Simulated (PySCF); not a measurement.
Ga(H)2(Me)(PH3) (CH8GaP), SMILES P.[GaH2][CH3] (of its parts, which are bonded in the computed structure), neutral, multiplicity 1. Atoms are numbered in the order given.

```xyz
11

Ga    -0.4789    -0.6328     0.0000
H     -1.2921    -0.5680     1.3494
H     -1.2921    -0.5680    -1.3494
C      1.3098    -1.4915     0.0000
H      1.1755    -2.5867     0.0000
H      1.9000    -1.2377    -0.8950
H      1.9000    -1.2377     0.8950
P      0.2233     1.8190     0.0000
H      1.0105     2.3242     1.0691
H      1.0105     2.3242    -1.0691
H     -0.7729     2.8306     0.0000
```
Charge 0, spin multiplicity 1.

Coordinates come from a r2SCAN-D4/def2-SVP optimisation. The structure was generated by enumeration; whether it is a known compound was not checked.

Two levels are set side by side: PBE/pcSseg-1 (PySCF) and B3LYP/pcSseg-1 (PySCF). GIAO shifts against PH3 (³¹P), TMS (¹H), TMS (¹³C) at the same level; non-relativistic, no solvent, atoms listed together averaged. Differences are taken from unrounded values.

```csv
quantity,PBE
"δ(¹H) of H2, H3 (ppm)",4.66
δ(¹³C) of C4 (ppm),-7.7
δ(³¹P) of P8 (ppm),65.1
```

Problem. These are the PBE values. What does B3LYP give? (The exact figures need the calculation; the answer reports its results.)

Solution. 
```tsv
quantity	B3LYP	PBE minus B3LYP
δ(¹H) of H2, H3 (ppm)	4.48	0.19
δ(¹³C) of C4 (ppm)	-8.1	0.4
δ(³¹P) of P8 (ppm)	64.6	0.5
```

Rough cost on one machine, each run with all the roots and properties that it gave: B3LYP against PBE within a factor of 2.
